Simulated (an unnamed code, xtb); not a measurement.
CH7MoN3O: where a starting geometry ends

The starting geometry of this gas-phase singlet is a given trial structure shaken by 0.3 Å.

```xyz
13

C    -1.2072   -1.9816   -1.1295
Mo   -0.2894    0.6802   -0.0471
N    -0.0377   -0.0716   -1.3159
N     0.5861    0.1134    1.7687
N     1.4711    2.3605   -1.0791
O    -1.5124    2.3732   -0.3021
H    -1.0997   -2.0852    0.0418
H    -1.1490   -1.9207   -1.4904
H    -2.6558   -1.2507   -0.4218
H    -0.1737   -0.8322    2.2072
H     1.6081   -0.3219    1.6308
H     2.3476    1.7725   -1.2435
H     1.5176    2.2049    0.0910
```

Task: One run relaxed it with r2SCAN-D4/def2-SVP. What is a likely outcome?

Result: It ends as a structure given below by its coordinates. Distances that change by over a tenth: C1–H8 (0.37 → 1.11 Å), Mo2–N3 (1.50 → 1.75 Å), Mo2–N5 (2.64 → 1.95 Å), Mo2–O6 (2.10 → 1.70 Å), Mo2–H13 (2.37 → 2.64 Å), N4–H10 (1.29 → 1.02 Å), N5–H13 (1.18 → 1.02 Å). Contacts that close: C1–N3 (2.25 → 1.42 Å), C1–H9 (1.77 → 1.11 Å).

The energy falls by 76.71 eV over 23 steps:

```csv
step,E − E(last) (eV)
1,76.706
3,11.616
6,2.670
8,1.266
11,0.252
13,0.080
16,0.002
18,0.000
21,0.000
23,0.000
```

Final geometry (Å):

```xyz
13

C    -1.2594   -1.5408   -1.2973
Mo   -0.0338    0.7762    0.3024
N    -0.3597   -0.6808   -0.6062
N     0.6694    0.1772    2.0183
N     1.2802    1.7636   -0.7445
O    -1.4012    1.7575    0.5642
H    -1.2691   -2.5415   -0.8276
H    -0.9302   -1.6779   -2.3438
H    -2.2958   -1.1548   -1.3090
H     0.6797    0.7657    2.8490
H     1.0271   -0.7508    2.2268
H     1.8499    1.3868   -1.4969
H     1.4487    2.7604   -0.6251
```

From the same start GFN2-xTB reaches the same bonding as this run.

From so rough a start the end depends on the optimiser's path, so another program may land elsewhere. No frequencies were run, so the end isn't proven a minimum. Atoms past krypton carry core potentials, without spin–orbit terms. Run with the unnamed code, 3.3 min on 2 threads of Arm Neoverse N1 (shared host).
